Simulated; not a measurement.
A set of 12 reactions (redistribution), with CCSD(T)/CBS values in kJ/mol:

| reaction | ΔE |
| --- | --- |
| `F/C=N/[SiH3]` + `C[SiH](Cl)S[SiH2]Cl` → `C[SiH2]/N=C/F` + `Cl[SiH2]S[SiH2]Cl` | 6.4 |
| `C[S][Na]` + `[OH][Ti]([Cl])([Cl])[Cl]` → `[Na][Cl]` + `C[S][Ti]([OH])([Cl])[Cl]` | -64.9 |
| `C[SiH]([SiH3])[SeH]` + `FB[AsH2]` → `C[SiH]([SiH3])[AsH2]` + `FB[SeH]` | -29.4 |
| `OB(F)[SiH2]S` + `OBS[SiH3]` → `[SiH3]S[SiH2]S` + `OBB(O)F` | 5.0 |
| `CCBBO` + `F[SiH2]N[SiH3]` → `BBCC` + `O[SiH](F)N[SiH3]` | 4.9 |
| `O[SiH2]N[SiH2][SiH3]` + `CO[CH2][SbH2]` → `CO[SiH2]N[SiH2]O` + `[SiH3][CH2][SbH2]` | -206.4 |
| `N[AsH]S` + `[BH2][Al]([NH2])[NH2]` → `B[AsH]N` + `[NH2][Al]([NH2])[SH]` | -133.4 |
| `C[SiH](S)CCl` + `N#[C][SnH3]` → `C[SiH](S)C#N` + `Cl[CH2][SnH3]` | 8.9 |
| `O[SiH2]PS` + `C#[C][GeH3]` → `PS` + `O[SiH2]C#[C][GeH3]` | -18.2 |
| `C[O][In]([SH])[SH]` + `[F][ZnH]` → `[F][In]([SH])[SH]` + `C[O][ZnH]` | 15.4 |
| `CSB(Cl)Cl` + `CO[SiH2]F` → `CSB(F)Cl` + `CO[SiH2]Cl` | -2.3 |
| `[NH2][Zr]([F])([F])[F]` + `CO[Si](C)(F)[SeH]` → `[F][Zr]([F])([F])[SeH]` + `CO[Si](C)(N)F` | -39.8 |

Computed with an electronic-structure code on PBE0-D4/def2-TZVP structures; ΔE is electronic, products minus reactants. CCSD(T)/CBS is the MP2 limit (def2-TZVPP, def2-QZVPP) plus CCSD(T) − MP2 in def2-TZVPP, frozen cores. This one scheme is used for every species. Double bonds are as drawn, so ΔE can hold a change between cis and trans. DFT in def2-TZVPP. B3LYP here is the variant with VWN-RPA as its local correlation; programs differ in this. def2 core potentials past Kr. For As, Ge, In, Na, Sb, Se, Sn, Ti, Zr outer-core shells are correlated without core-valence functions, which leaves a few kJ/mol of doubt a bond. Scalar relativity is left out up to krypton. One conformer a species, not always the lowest.

(1) Give the mean, mean absolute and largest difference (level minus CCSD(T)/CBS, kJ/mol) for: r2SCAN-D4, PBE0-D4, B2PLYP, PBE, r2SCAN, PBE0, B3LYP, CCSD/def2-TZVPP, HF/def2-QZVPP, MP2/def2-QZVPP, SCS-MP2/def2-QZVPP, HF/CBS(def2), MP2/CBS(def2), CCSD/CBS(def2). (Estimate.)

The largest T1 diagnostic in the set is 0.025, for `C[S][Ti]([OH])([Cl])[Cl]` (customary mark 0.02).

CCSD(T)/CBS is a level of theory with its own doubt, and the functionals carry their triple-zeta basis error, so these figures describe this set and don't rank the functionals.

Results:

(1) Computed: 
```tsv
level	mean	mean absolute	largest
r2SCAN-D4	-0.4	4.1	9.3
PBE0-D4	2.8	5.7	19.9
B2PLYP	-0.4	4.0	-7.8
PBE	5.5	10.1	34.0
r2SCAN	-0.4	4.4	10.0
PBE0	2.7	6.7	22.8
B3LYP	1.3	7.6	15.3
CCSD/def2-TZVPP	-0.3	2.7	6.7
HF/def2-QZVPP	-3.6	8.6	-18.2
MP2/def2-QZVPP	-2.1	3.2	-14.2
SCS-MP2/def2-QZVPP	-1.4	2.3	-9.2
HF/CBS(def2)	-3.6	8.6	-18.3
MP2/CBS(def2)	-2.1	3.6	-15.0
CCSD/CBS(def2)	-0.4	1.5	3.5
```

Wall-clock times of runs on species here (2 to 15 atoms): PBE0-D4/def2-TZVPP single point (48 runs), 0.4 to 8 s each on 2 to 4 threads, plus one NVIDIA H100 GPU for 6 of the runs; CCSD(T)/def2-QZVPP single point (3 runs), 2.4 to 47 s each on 2 threads, plus one NVIDIA H100 GPU for one of the runs; PBE0-D4/def2-TZVP relaxation (48 runs), 1.8 s to 3.5 min each on 2 to 4 threads, plus one NVIDIA H100 GPU for 8 of the runs; PBE0-D4/def2-TZVP vibrational analysis (32 runs), 4.3 s to 3.9 min each on 2 to 4 threads, plus one NVIDIA H100 GPU for one of the runs. They ran on various AMD EPYC, Arm Neoverse and Intel Xeon processors (where recorded). Some hosts and some GPUs were shared, and the program was a development build.
